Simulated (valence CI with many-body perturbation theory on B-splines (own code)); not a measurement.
# E1 transitions of Lr LXXII

Calculated by valence CI with perturbative core correlation (CI+MBPT): four valence electrons over a frozen Dirac-Fock core [Ar] 3d10, a basis of 11 s, 11 p, 10 d, 8 f, 5 g, 2 h functions for each j, with the one-electron correlation potential Σ1, the two-electron term Σ2, the three-electron term Σ3, Breit, model QED; selected CI, second order for the rest, scaled by the run's own slope (own B-spline code, finite nucleus).

No measured spectrum was set against this ion. As an estimate, large intervals hold to a few tenths of a per cent, small ones and those within an open d or f shell to about a per cent. Among the levels kept, up to 620 cm⁻¹ of a level comes from second order outside the variational space, and about a tenth of that is noise between levels of different J, which matters for small intervals.

Lines 101 to 150 of 581 in falling wavelength, among levels below 158.21 Ry, chosen from the strongest by gf and those to the six lowest levels. Wavelengths and rates use the calculated energies. Electric multipoles are in the length gauge, E1 and E2 with the static RPA response of the core. Weak lines are less certain than strong ones. Lines between different terms over intervals too small for the method are left out, as are lines whose strength nearly cancels. The highest levels of a list are the least certain.

Levels are named by their leading jj configuration (3d3/2^4 stands for four electrons in 3d with j = 3/2), which in mixed levels can hold well under half, so a name can repeat and another be missing. Letters in brackets count levels of one name in rising energy.

| λ vac (Å) | Upper | Lower | A (s⁻¹) | S (a.u.) with core polarisation | S without |
| --- | --- | --- | --- | --- | --- |
| 44.84 | (4s^2 4d3/2 4f5/2) J=4 | (4s^2 4d3/2 4d5/2) J=4 | 4.22e+10 | 1.69e-02 | 1.75e-02 |
| 42.62 | (4s^2 4p1/2 4d3/2) J=1 | (4s^2 4p1/2 4p3/2) J=1 | 3.97e+10 | 4.55e-03 | 4.72e-03 |
| 41.00 | (4s 4p1/2 4p3/2 4f7/2) J=3 [c] | (4s 4p1/2 4p3/2 4d5/2) J=2 [d] | 1.87e+11 | 4.46e-02 | 4.62e-02 |
| 40.93 | (4s^2 4p3/2 4f7/2) J=3 | (4s^2 4p3/2 4d5/2) J=3 | 9.40e+10 | 2.23e-02 | 2.31e-02 |
| 40.73 | (4s 4p1/2 4p3/2 4f7/2) J=4 [c] | (4s 4p1/2 4p3/2 4d5/2) J=3 [d] | 1.56e+11 | 4.69e-02 | 4.86e-02 |
| 40.72 | (4s^2 4d3/2 4f7/2) J=4 | (4s^2 4p3/2 4f5/2) J=3 | 1.08e+11 | 3.24e-02 | 3.36e-02 |
| 40.69 | (4s^2 4p3/2 4f7/2) J=4 | (4s^2 4p3/2 4d5/2) J=3 | 2.13e+11 | 6.37e-02 | 6.60e-02 |
| 40.60 | (4s 4p1/2 4p3/2 4f7/2) J=1 | (4s 4p1/2 4p3/2 4d5/2) J=0 | 2.16e+11 | 2.14e-02 | 2.22e-02 |
| 40.45 | (4s^2 4d3/2 4f7/2) J=3 | (4s^2 4p3/2 4f5/2) J=2 | 7.39e+10 | 1.69e-02 | 1.75e-02 |
| 40.15 | (4s 4p1/2^2 4d5/2) J=3 | (4s^2 4p1/2 4d3/2) J=2 | 3.20e+08 | 7.16e-05 | 7.43e-05 |
| 40.03 | (4s^2 4p3/2 4f7/2) J=2 | (4s^2 4p3/2 4d5/2) J=1 | 3.54e+11 | 5.61e-02 | 5.82e-02 |
| 39.84 | (4s 4p1/2 4p3/2 4f7/2) J=2 [b] | (4s 4p1/2 4p3/2 4d5/2) J=1 [b] | 2.25e+11 | 3.51e-02 | 3.64e-02 |
| 39.78 | (4s 4p1/2 4p3/2 4f7/2) J=4 [a] | (4s 4p1/2 4p3/2 4d5/2) J=3 [a] | 1.74e+11 | 4.86e-02 | 5.04e-02 |
| 39.73 | (4s 4p1/2 4p3/2 4f7/2) J=4 [b] | (4s 4p1/2 4p3/2 4d5/2) J=4 [b] | 1.14e+11 | 3.18e-02 | 3.30e-02 |
| 39.70 | (4s 4p1/2 4p3/2 4f7/2) J=5 [b] | (4s 4p1/2 4p3/2 4d5/2) J=4 [b] | 1.91e+11 | 6.50e-02 | 6.74e-02 |
| 39.67 | (4s 4p1/2^2 4f7/2) J=3 | (4s 4p1/2^2 4d5/2) J=2 | 5.05e+11 | 1.09e-01 | 1.13e-01 |
| 39.66 | (4s 4p1/2 4p3/2 4f7/2) J=2 [c] | (4s 4p1/2 4p3/2 4d5/2) J=1 [c] | 2.41e+11 | 3.71e-02 | 3.85e-02 |
| 39.63 | (4s 4p1/2 4p3/2 4f7/2) J=2 [a] | (4s 4p1/2 4p3/2 4d5/2) J=1 [a] | 3.56e+11 | 5.47e-02 | 5.68e-02 |
| 39.44 | (4s 4p1/2 4p3/2 4f7/2) J=3 [b] | (4s 4p1/2 4p3/2 4d5/2) J=2 [b] | 2.98e+11 | 6.31e-02 | 6.55e-02 |
| 39.41 | (4s 4p1/2 4p3/2 4f7/2) J=3 [d] | (4s 4p1/2 4p3/2 4d5/2) J=2 [c] | 2.53e+11 | 5.36e-02 | 5.55e-02 |
| 39.23 | (4s^2 4p1/2 4f7/2) J=4 | (4s^2 4p1/2 4d5/2) J=3 | 5.14e+11 | 1.38e-01 | 1.43e-01 |
| 39.22 | (4s 4p1/2 4p3/2 4f7/2) J=4 [b] | (4s 4p1/2 4p3/2 4d5/2) J=3 [b] | 2.40e+11 | 6.44e-02 | 6.68e-02 |
| 39.06 | (4s^2 4d3/2 4f7/2) J=2 | (4s^2 4d3/2 4d5/2) J=1 | 4.72e+11 | 6.95e-02 | 7.21e-02 |
| 39.06 | (4s^2 4p1/2 4f7/2) J=3 | (4s^2 4p1/2 4d5/2) J=2 | 6.13e+11 | 1.26e-01 | 1.31e-01 |
| 39.05 | (4s 4p1/2 4p3/2 4f7/2) J=3 [a] | (4s 4p1/2 4p3/2 4d5/2) J=2 [a] | 4.01e+11 | 8.24e-02 | 8.55e-02 |
| 38.99 | (4s^2 4d3/2 4f7/2) J=3 | (4s^2 4d3/2 4d5/2) J=2 | 3.34e+11 | 6.84e-02 | 7.10e-02 |
| 38.84 | (4s 4p1/2^2 4f7/2) J=4 | (4s 4p1/2^2 4d5/2) J=3 | 4.68e+11 | 1.22e-01 | 1.26e-01 |
| 38.82 | (4s^2 4d3/2 4f7/2) J=4 | (4s^2 4d3/2 4d5/2) J=4 | 5.70e+10 | 1.48e-02 | 1.54e-02 |
| 38.78 | (4s 4p1/2 4p3/2 4f7/2) J=4 [c] | (4s 4p1/2 4p3/2 4d5/2) J=4 [c] | 6.86e+10 | 1.78e-02 | 1.84e-02 |
| 38.74 | (4s 4p1/2 4p3/2 4f7/2) J=5 [c] | (4s 4p1/2 4p3/2 4d5/2) J=4 [c] | 3.09e+11 | 9.74e-02 | 1.01e-01 |
| 38.71 | (4s 4p1/2 4p3/2 4f7/2) J=3 [b] | (4s 4p1/2 4p3/2 4d5/2) J=3 [b] | 1.92e+11 | 3.86e-02 | 4.01e-02 |
| 38.68 | (4s^2 4p3/2 4f7/2) J=3 | (4s^2 4p3/2 4d5/2) J=2 | 5.37e+11 | 1.07e-01 | 1.11e-01 |
| 38.63 | (4s 4p1/2 4p3/2 4f7/2) J=2 [b] | (4s 4p1/2 4p3/2 4d5/2) J=2 [b] | 3.11e+11 | 4.42e-02 | 4.60e-02 |
| 38.58 | (4s^2 4d3/2 4f7/2) J=4 | (4s^2 4d3/2 4d5/2) J=3 | 3.63e+11 | 9.26e-02 | 9.61e-02 |
| 38.54 | (4s 4p1/2^2 4d5/2) J=2 | (4s^2 4p1/2 4d3/2) J=2 | 1.86e+09 | 2.63e-04 | 2.76e-04 |
| 38.48 | (4s 4p1/2 4p3/2 4f7/2) J=2 [c] | (4s 4p1/2 4p3/2 4d5/2) J=1 [b] | 1.12e+11 | 1.57e-02 | 1.63e-02 |
| 38.43 | (4s 4p1/2 4p3/2 4f7/2) J=4 [c] | (4s 4p1/2 4p3/2 4d5/2) J=3 [c] | 1.08e+11 | 2.71e-02 | 2.82e-02 |
| 38.33 | (4s 4p1/2 4p3/2 4f7/2) J=3 [c] | (4s 4p1/2 4p3/2 4d5/2) J=3 [c] | 1.23e+11 | 2.39e-02 | 2.48e-02 |
| 38.25 | (4s^2 4d3/2 4f7/2) J=2 | (4s^2 4d3/2 4d5/2) J=2 | 1.19e+11 | 1.64e-02 | 1.70e-02 |
| 38.17 | (4s 4p1/2 4p3/2 4f7/2) J=4 [d] | (4s 4p1/2 4p3/2 4d5/2) J=3 [c] | 4.99e+11 | 1.23e-01 | 1.28e-01 |
| 38.11 | (4s^2 4d3/2 4f7/2) J=5 | (4s^2 4d3/2 4d5/2) J=4 | 4.00e+11 | 1.20e-01 | 1.25e-01 |
| 37.96 | (4s^2 4d3/2 4f7/2) J=3 | (4s^2 4d3/2 4d5/2) J=3 | 1.23e+11 | 2.32e-02 | 2.41e-02 |
| 37.79 | (4s 4p1/2 4p3/2 4f7/2) J=6 | (4s 4p1/2 4p3/2 4d5/2) J=5 | 5.44e+11 | 1.88e-01 | 1.95e-01 |
| 37.64 | (4s^2 4p3/2 4f7/2) J=5 | (4s^2 4p3/2 4d5/2) J=4 | 7.33e+11 | 2.12e-01 | 2.20e-01 |
| 37.62 | (4s 4p1/2 4p3/2 4f7/2) J=4 [c] | (4s 4p1/2 4p3/2 4d5/2) J=4 [b] | 7.99e+10 | 1.89e-02 | 1.97e-02 |
| 37.58 | (4s 4p1/2 4p3/2 4f7/2) J=5 [c] | (4s 4p1/2 4p3/2 4d5/2) J=4 [b] | 2.58e+11 | 7.44e-02 | 7.72e-02 |
| 37.57 | (4s 4p1/2 4p3/2 4f7/2) J=2 [a] | (4s 4p1/2 4p3/2 4d5/2) J=2 [a] | 1.81e+11 | 2.37e-02 | 2.46e-02 |
| 37.54 | (4s 4p1/2 4p3/2 4f7/2) J=5 [a] | (4s 4p1/2 4p3/2 4d5/2) J=4 [a] | 6.59e+11 | 1.89e-01 | 1.96e-01 |
| 37.39 | (4s^2 4p3/2 4f7/2) J=4 | (4s^2 4p3/2 4d5/2) J=4 | 1.80e+11 | 4.18e-02 | 4.35e-02 |
| 37.27 | (4s 4p1/2 4p3/2 4f7/2) J=5 [b] | (4s 4p1/2 4p3/2 4d5/2) J=5 | 1.95e+11 | 5.47e-02 | 5.68e-02 |

Run time: a run of the calculation behind this took 2.3 min of wall time on one thread of Arm Neoverse V2. The host was shared with other jobs.
